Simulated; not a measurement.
Consider the ligand exchange at the Sb–C bond: `FB(F)[CH2][SbH2]` + NH₃ → `[NH2][SbH2]` + `CB(F)F`.

Isolated molecules relaxed with PBE0-D4/def2-TZVP; ΔE leaves out vibrations. CCSD(T)/CBS is the MP2 limit (def2-TZVPP, def2-QZVPP) plus CCSD(T) − MP2 in def2-TZVPP, frozen cores. This one scheme is used for every species. DFT in def2-TZVPP. def2 core potentials past Kr. For Sb outer-core shells are correlated without core-valence functions, which leaves a few kJ/mol of doubt a bond. One conformer a species, not always the lowest.

CCSD(T)/CBS gives +16.4 kJ/mol.

(1) Another level gave +11.1 kJ/mol. Which?
A. B97M-V/def2-TZVPP
B. BHLYP-D4/def2-TZVPP
C. RPA@PBE/def2-TZVPP
D. HF/def2-TZVPP

Largest T1 diagnostic among the species: 0.013.

Results:

(1) B. BHLYP-D4 11.1, RPA@PBE/def2-TZVPP 15.3, B97M-V 6.0, HF/def2-TZVPP 0.7 kJ/mol.

Leaving LDA and LC-ωPBE aside and taking each functional with its dispersion term where it has one, the values, not all of them listed here, spread over 9.5 kJ/mol, from B97M-V to HSE06-D4. LDA lies +4.9 kJ/mol from PBE without D4. The D4 term adds +6.2 kJ/mol with B3LYP and +3.5 kJ/mol with PBE0; it sums over pairs of atoms, weighted by their polarisabilities, and B3LYP, whose exchange is more repulsive, gets the larger term. In def2-TZVPP, CCSD(T) changes the Hartree–Fock value by +15.9 kJ/mol (the triples alone add +2.0 kJ/mol) and MP2 changes it by +18.6 kJ/mol.

B3LYP here is the variant with VWN-RPA as its local correlation; programs differ in this.

CCSD(T)/CBS has its own doubt, a few kJ/mol and more with outer-core shells, so smaller differences from it don't rank the levels.

Wall-clock times of runs on species here (4 to 9 atoms): PBE0-D4/def2-TZVPP single point (4 runs), 0.46 to 2.3 s each; B97M-V/def2-TZVPP single point (4 runs), 1.2 to 7 s each; MP2/def2-QZVPP single point (3 runs), 8 to 18 s each; PBE0-D4/def2-TZVP vibrational analysis (4 runs), 7.5 s to 2 min each. They ran on 2 to 4 threads of various AMD EPYC, Arm Neoverse and Intel Xeon processors (where recorded). Some hosts were shared with other jobs. The program was a development build.
